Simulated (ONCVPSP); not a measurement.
## Scattering properties, ONCV potential for Rh (Z = 45)

ONCVPSP 4.0.1 input, shortened (lines: element, Z, core and valence counts, functional; n l f; lmax; l rc ep ncon nbas qcut; lloc lpopt rc5 dvloc0; l nproj debl; icmod fcfact rcfact), PBE, fully relativistic:

```
  Rh 45.00    8    3        4      upf
    1    0    2.00
    2    0    2.00
    2    1    6.00
    3    0    2.00
    3    1    6.00
    3    2   10.00
    4    0    2.00
    4    1    6.00
    4    2    8.00
    5    0    0.50
    5    1    0.50
    3
    0    2.90    0.00    3    6    2.50
    1    4.00    0.00    4    9    1.70
    2    2.00    0.00    5   10    8.90
    3    3.70    0.17    3    7    2.90
    4    5    1.70    0.00
    0    2    1.80
    1    3    0.90
    2    3    2.40
    3    2    0.40
    3    3.75    1.20
```

Open shells are filled in proportion to 2j + 1.

The phase is arctan(r·R′/R) of the radial function R(r), unwrapped; energies in Ha, scanned from -2 to 5 Ha. A pole is an energy at which the radial function vanishes at the test radius. The pseudo phase is shifted by a multiple of π to meet the all-electron one at the reference energy, and phase errors are pseudo minus all-electron; the curves can meet again beyond the range given. Levels narrower than the energy grid can be missing from the lists of poles.

```
channel  radius (bohr)  reference energy (Ha)  poles, all-electron           poles, pseudo  unbroken range about the reference energy with phases within 0.05 rad  phase error 1 Ha above the reference energy (rad)
      s           2.94                  -0.18           0.55, 3.96              0.56, 3.71                                                              below 0.3                                             +0.002
   p3/2           4.06                  -0.05     0.30, 1.89, 4.32  0.30, 1.89, 2.49, 4.58                                                              below 2.4                                             -0.000
   p1/2           4.06                  -0.05     0.27, 1.84, 4.25  0.27, 1.84, 2.56, 4.52                                                              below 2.4                                             -0.000
   d5/2           2.03                  -0.25                 0.25                    0.25                                                        the whole range                                             -0.000
   d3/2           2.03                  -0.26                 0.22                    0.22                                                        the whole range                                             -0.000
   f7/2           3.75                   0.17     1.00, 2.20, 4.15        0.98, 1.70, 4.03                                                              below 1.1                                             -0.073
   f5/2           3.75                   0.17     1.00, 2.20, 4.14        0.98, 1.71, 4.03                                                              below 1.1                                             -0.072
```

Note: no bound ghost flagged; GHOST(+) flagged for s at 9.3 eV, p3/2 at 66.7 eV, p1/2 at 70.5 eV.

Phases in the s channel:

```csv
E (Ha),all-electron,pseudo
-1.98,1.336,1.335
-1.80,1.318,1.316
-1.62,1.295,1.293
-1.44,1.265,1.263
-1.26,1.224,1.222
-1.08,1.165,1.163
-0.90,1.072,1.069
-0.72,0.902,0.898
-0.54,0.528,0.523
-0.36,-0.264,-0.266
-0.18,-0.956,-0.956
0.00,-1.262,-1.262
0.18,-1.412,-1.416
0.36,-1.503,-1.455
0.54,-1.569,-1.563
0.72,-1.624,-1.621
0.90,-1.677,-1.675
1.08,-1.736,-1.735
1.26,-1.812,-1.812
1.44,-1.931,-1.931
1.62,-2.161,-2.160
1.80,-2.732,-2.730
1.98,-3.684,-3.682
2.16,-4.174,-4.174
2.34,-4.373,-4.375
2.52,-4.476,-4.479
2.70,-4.539,-4.543
2.88,-4.582,-4.587
3.06,-4.614,-4.622
3.24,-4.640,-4.650
3.42,-4.661,-4.674
3.60,-4.680,-4.698
3.78,-4.697,-4.722
3.96,-4.713,-4.750
4.14,-4.728,-4.785
4.32,-4.743,-4.840
4.50,-4.759,-4.956
4.68,-4.777,-5.436
4.86,-4.798,-7.244
```

The ONCVPSP run behind this took 15 s (wall time) on one thread (processor not recorded).
